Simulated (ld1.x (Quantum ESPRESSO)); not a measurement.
## Building the TM potential for indium (In) (PBEsol, scalar-relativistic).

In (Z = 49), norm-conserving Troullier–Martins (Kleinman–Bylander form), made with ld1.x (Quantum ESPRESSO) 7.5 (PBEsol, scalar-relativistic). Core [Ar] 3d10 4s2, reference 4p6 4d10 5s1.5 5p1.5. Waves: 5s (bound): rc 1.85 bohr; 4p (bound): rc 1.50 bohr; 4d (bound): rc 1.60 bohr. Local part: all-electron potential smoothed inside 1.45 bohr (lloc = -1). Core correction: Bessel-smoothed model core inside 1.25 bohr.

Occupied shells without a wave of their own: 5p. They enter only through the test configuration that unscreens the potential, and ld1.x also counts them in the model core charge.

All-electron outer shells of the reference configuration (PBEsol, scalar-relativistic, ld1.x):

| shell | level (eV) | outermost node (bohr) | outermost maximum (bohr) |
| --- | --- | --- | --- |
| 3d | -433.54 | – | 0.26 |
| 4s | -120.37 | 0.41 | 0.77 |
| 4p | -78.88 | 0.42 | 0.82 |
| 4d | -19.42 | 0.40 | 0.94 |
| 5s | -8.77 | 1.02 | 2.13 |
| 5p | -2.89 | 1.14 | 2.81 |

(1) Estimate the cutoffs (Ry, on a coarse ladder) from which the occupation-weighted sum of valence levels, in a spherical-Bessel basis at the reference potential, stays within 10 and 1 mRy of its value at 400 Ry.

(2) Does the potential have ghost states?

(3) Which valence shell sets the plane-wave cutoff?

(4) Tests: 4p6 4d10 5s2 5p1; 4p6 4d10 5s2 5p0; 4p6 4d10 5s1 5p0; 4p6 4d10 5s2 5p1.3; 4p6 4d10 5s0 5p0; 4p6 4d10 5s0 5p3; 4p6 4d10 5s1 5p2. Which has the largest error in its energy relative to the reference configuration, and how large is it?

Results:

(1) 80 Ry and 120 Ry.

(2) Ghost state, extra bound levels that the all-electron valence spectrum of the same l lacks: s at -89.9 eV. A true bound ghost makes a file unfit for plane-wave use.

(3) 4d: its level needs 80 Ry to come within 1 mRy, against 60 Ry for 4p.

(4) 4p6 4d10 5s0 5p0, with -1843 meV (all-electron minus pseudo) on +50.00 eV.

ld1.x takes every shell without a wave as core, so the model core holds the 5p electrons as well and exchange and correlation see them twice. This cancels in the reference configuration, but the file is broken for other ones, and its errors say nothing about a proper core correction.

Cost: the run behind this took 1.2 s (wall time) on one thread (processor not recorded).
